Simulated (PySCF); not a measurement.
## Correlation energy of U⁹⁰⁺ (uranium, charge +90)

1s2, closed-shell 1S. Calculation: PySCF 2.14, in an uncontracted even-tempered set (15 s from 330 bohr⁻², ratio 2.2; 7 p from 500 bohr⁻², ratio 2.4; 4 d from 1500 bohr⁻², ratio 2.4; 3 f from 2300 bohr⁻², ratio 2.4; 3 g from 3400 bohr⁻², ratio 2.4); no relativity, point nucleus. Frozen: nothing; 2 electrons correlated; the 11 highest virtual orbitals of each spin left out.

With two correlated electrons CCSD is exact within the correlated space (frozen core and kept virtual orbitals).

```csv
level,correlation energy (mhartree)
CCSD,-45.86
```

Diagnostics: T1 = 2.5e-07, D1 = 0.0000, largest double amplitude 0.000.

Question: Is a single reference adequate?

Answer: Yes, within this model without spin-orbit coupling: T1 lies below 0.03 and no double amplitude reaches 0.07.

At this charge a non-relativistic calculation is a model, useful for the Z dependence of the correlation energy.
